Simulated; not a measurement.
Reactions of `CB([SeH])[SeH]`.

Computed with an electronic-structure code on PBE0-D4/def2-TZVP structures; ΔE is electronic, products minus reactants. CBS: MP2 limit from def2 TZ/QZ plus the TZ coupled-cluster correction, frozen cores. This one scheme is used for every species. DFT in def2-TZVPP. For Ga, Se outer-core shells are correlated without core-valence functions, which leaves a few kJ/mol of doubt a bond. Scalar relativity is left out up to krypton. Each species was taken in one conformer, which may not be the lowest.

```
                                                            reaction  CCSD(T)/CBS(def2) (kJ/mol)
                     `CB([SeH])[SeH]` + CH₃OH → `COB(C)[SeH]` + H₂Se                         -59
                `CB([SeH])[SeH]` + H₂Se → `[SeH]B([SeH])[SeH]` + CH₄                         -58
                        `CB([SeH])[SeH]` + H–F → `CB(F)[SeH]` + H₂Se                           ?
`CB([SeH])[SeH]` + `C[O][GaH][OH]` → `C[O][GaH][SeH]` + `CB(O)[SeH]`                         -91
```

(1) Fill in the missing values. (Estimate.)

Largest T1 diagnostic: 0.015, for `C[O][GaH][OH]`.

Results:

(1) Computed: `CB([SeH])[SeH]` + H–F → `CB(F)[SeH]` + H₂Se: -54.4 kJ/mol.

Wall times of runs on species here: PBE0-D4/def2-TZVP vibrational analysis (9 runs), 1.2 s to 2.5 min each. They ran on 2 to 4 threads of AMD EPYC 7R13 or Arm Neoverse V1 (where recorded), plus one NVIDIA H100 GPU for one of the runs. Some shared hosts and GPUs; development build.
